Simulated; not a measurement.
The gradient vanishes at this geometry of [SbI2]+ (point group C2v).

```xyz
3

Sb     0.9181     0.4794     0.3082
I     -0.8081     1.2920    -1.4974
I     -0.1100    -1.7716     1.1892
```
Charge +1, spin multiplicity 1.

### Question
Minimum or saddle, according to r2SCAN/def2-TZVP with def2 ECPs, unrestricted?

### Answer
Minimum. Harmonic wavenumbers (cm⁻¹): 70, 225, 232. No other multiplicity that converged ends lower. At this point <S²> = 0.00. Spin–orbit coupling is left out, which matters for heavy atoms.
